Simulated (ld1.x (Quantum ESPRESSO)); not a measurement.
## Scattering properties, PAW potential for Dy (Z = 66)

* Element: dysprosium (Dy)
* Generator: ld1.x (Quantum ESPRESSO) 7.5
* Type: PAW
* Functional: revPBE
* Relativity: scalar-relativistic
* Frozen core: [Kr]
* Valence charge: 30
* Reference configuration: 4d10 4f10 5s2 5p6 5d0 6s2 6p0
* Partial waves: 5s (bound): rcut 1.70, rcutus 1.85 bohr; 6s (bound): rcut 1.70, rcutus 1.85 bohr; 5p (bound): rcut 2.45, rcutus 3.10 bohr; 6p (bound, empty): rcut 2.45, rcutus 3.10 bohr; 4d (bound): rcut 0.85, rcutus 1.00 bohr; 5d (bound, empty): rcut 0.85, rcutus 1.00 bohr; 4f (bound): rcut 0.85, rcutus 1.10 bohr; 4f channel at 0.45 Ry: rcut 0.85, rcutus 1.10 bohr
* Local potential: all-electron potential smoothed inside 1.05 bohr (lloc = -1)
* Core correction: Bessel-smoothed model core inside 0.85 bohr
* Augmentation charge: PSQ, radius 0.90 bohr

The phase is arctan(r·u′/u) with u = r·R(r), unwrapped; energies in Ry, scanned from -13 to 5 Ry. A pole is an energy at which the radial function vanishes at the test radius. The pseudo phase is shifted by a multiple of π to meet the all-electron one at the reference energy, and phase errors are pseudo minus all-electron; the curves can meet again beyond the range given. Levels narrower than the energy grid can be missing from the lists of poles.

```tsv
channel	radius (bohr)	reference energy (Ry)	poles, all-electron	poles, pseudo	unbroken range about the reference energy with phases within 0.05 rad	phase error 1 Ry above the reference energy (rad)
s	3.33	-0.27	-3.57, 1.36	-3.57, 1.35	below 3.5	-0.000
p	3.33	-0.08	-1.81, 2.42	-1.80	-0.2 to 0.0	+2.159
d	3.33	-0.08	0.43, 4.37	0.43, 4.36	the whole range	-0.000
f	3.33	-0.23	2.76	2.76	the whole range	-0.000
```

The ghost test of this file was not conclusive. Its overlap operator is not positive definite in a basis up to 400 Ry (lowest eigenvalue s -0.02, p -1.48), so the file is unfit for use: the generalised eigenproblem breaks down once the basis is large enough, and its test numbers describe a broken file.

Phases in the d channel:

| E (Ry) | all-electron | pseudo |
| --- | --- | --- |
| -13.00 | 1.488 | 1.488 |
| -12.04 | 1.484 | 1.484 |
| -11.08 | 1.480 | 1.480 |
| -10.12 | 1.476 | 1.476 |
| -9.16 | 1.472 | 1.472 |
| -8.20 | 1.466 | 1.466 |
| -7.24 | 1.459 | 1.459 |
| -6.28 | 1.451 | 1.451 |
| -5.32 | 1.440 | 1.440 |
| -4.36 | 1.426 | 1.426 |
| -3.40 | 1.407 | 1.407 |
| -2.44 | 1.375 | 1.375 |
| -1.48 | 1.313 | 1.313 |
| -0.52 | 1.046 | 1.046 |
| 0.44 | -1.579 | -1.579 |
| 1.40 | -1.949 | -1.950 |
| 2.36 | -4.026 | -4.028 |
| 3.32 | -4.586 | -4.587 |
| 4.28 | -4.705 | -4.705 |

Cost: the calculation behind this took 3 s of wall time on one thread (processor not recorded).
